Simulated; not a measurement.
A set of 12 reactions (ligand exchange), with CCSD(T)/CBS values in kJ/mol:

| reaction | ΔE |
| --- | --- |
| `B[CH]([GaH2])CO` + `[OH][AlH][CH2]S` → `B[O][AlH][CH2]S` + `OC[CH2][GaH2]` | -76.0 |
| `[NH2][Hf]([NH2])([OH])[Cl]` + `CNC` → `C[N](C)[Hf]([NH2])([OH])[Cl]` + NH₃ | -8.3 |
| `BCB[SiH2]F` + HI → `F[SiH2]I` + `BCB` | -107.7 |
| `[SiH3][Ga]([Cl])[Cl]` + NH₃ → `N[SiH3]` + `[Cl][GaH][Cl]` | -10.3 |
| `FC1C=C1[SiH3]` + `[OH][Ga]([Cl])[Cl]` → `[SiH3][O][Ga]([Cl])[Cl]` + `FC1C=C1` | -75.4 |
| `C[O][SnH]([Cl])[Cl]` + H–F → `[F][SnH]([Cl])[Cl]` + CH₃OH | -17.5 |
| `C[O][Ge]([CH3])([NH2])[Cl]` + H–F → `C[O][Ge]([CH3])([NH2])[F]` + HCl | 10.4 |
| `ClB1CCO1` + HBr → `BrB1CCO1` + HCl | 6.8 |
| `[F][Sn][Cl]` + H₂S → `[SH][Sn][Cl]` + H–F | 1.4 |
| `O=[CH][SnH2][OH]` + CH₃NH₂ → `C[NH][SnH2][OH]` + `C=O` | -29.4 |
| `[OH][GeH2][GeH2][F]` + `[CH3][Zn][TeH]` → `[CH3][Zn][Te][GeH2][F]` + `[OH][GeH3]` | -69.3 |
| `CB[SiH]([SiH3])Cl` + `FCS` → `CBSCF` + `[SiH3][SiH2]Cl` | -107.2 |

Program: an electronic-structure code. Geometries: PBE0-D4/def2-TZVP. ΔE: electronic, gas phase. CCSD(T)/CBS adds triple-zeta CCSD(T) − MP2 to the extrapolated MP2 energy (def2 sets, frozen cores). This one scheme is used for every species. Functionals use def2-TZVPP. B3LYP here is the variant with VWN-RPA as its local correlation; programs differ in this. Elements past krypton have def2 core potentials. For Br, Ga, Ge, Hf, I, Sn, Te outer-core shells are correlated without core-valence functions, which leaves a few kJ/mol of doubt a bond. Scalar relativity is left out up to krypton. One conformer a species, not always the lowest. Close contacts that the SMILES don't draw, and that count in the energies: O···Ga 2.13 Å in `B[CH]([GaH2])CO`; Ga···O 2.21 Å in `OC[CH2][GaH2]`.

(1) Give the mean, mean absolute and largest difference (level minus CCSD(T)/CBS, kJ/mol) for: r2SCAN-D4, B3LYP-D4, B2PLYP, PBE, r2SCAN, PBE0, MP2/def2-TZVPP, SCS-MP2/def2-TZVPP, CCSD(T)/def2-TZVPP, HF/def2-QZVPP, SCS-MP2/def2-QZVPP, HF/CBS(def2), MP2/CBS(def2), CCSD/CBS(def2). (Estimate.)

The largest T1 diagnostic in the set is 0.016, for `O=[CH][SnH2][OH]` (customary mark 0.02).

CCSD(T)/CBS is a level of theory with its own doubt, and the functionals carry their triple-zeta basis error, so these figures describe this set and don't rank the functionals.

Results:

(1) The program gave:
```tsv
level	mean	mean absolute	largest
r2SCAN-D4	1.8	4.4	11.5
B3LYP-D4	1.8	5.2	9.4
B2PLYP	-0.4	5.5	-10.3
PBE	6.7	9.7	17.4
r2SCAN	1.7	4.9	-12.8
PBE0	3.6	6.2	-13.3
MP2/def2-TZVPP	-2.7	4.6	-7.9
SCS-MP2/def2-TZVPP	-3.0	3.6	-9.7
CCSD(T)/def2-TZVPP	0.3	2.1	8.2
HF/def2-QZVPP	-7.3	15.4	-36.0
SCS-MP2/def2-QZVPP	-3.3	4.0	-10.2
HF/CBS(def2)	-7.4	15.6	-36.1
MP2/CBS(def2)	-3.0	5.8	-14.4
CCSD/CBS(def2)	-0.6	2.5	-5.3
```

Wall times of runs on species here (2 to 16 atoms): PBE0-D4/def2-TZVPP single point (44 runs), 0.15 to 13 s each on 2 to 4 threads, plus one NVIDIA H100 GPU for 5 of the runs; r2SCAN-D4/def2-TZVPP single point (44 runs), 0.45 to 15 s each on 2 to 4 threads, plus one NVIDIA H100 GPU for 5 of the runs; PBE0-D4/def2-TZVP relaxation (44 runs), 0.6 s to 1.7 min each on 2 to 4 threads, plus one NVIDIA H100 GPU for 6 of the runs; PBE0-D4/def2-TZVP vibrational analysis (34 runs), 1.2 s to 3.7 min each on 2 to 4 threads, plus one NVIDIA H100 GPU for 3 of the runs. They ran on various AMD EPYC, Arm Neoverse and Intel Xeon processors (where recorded). Some hosts and some GPUs were shared, so the times are rough. The program was a development build.
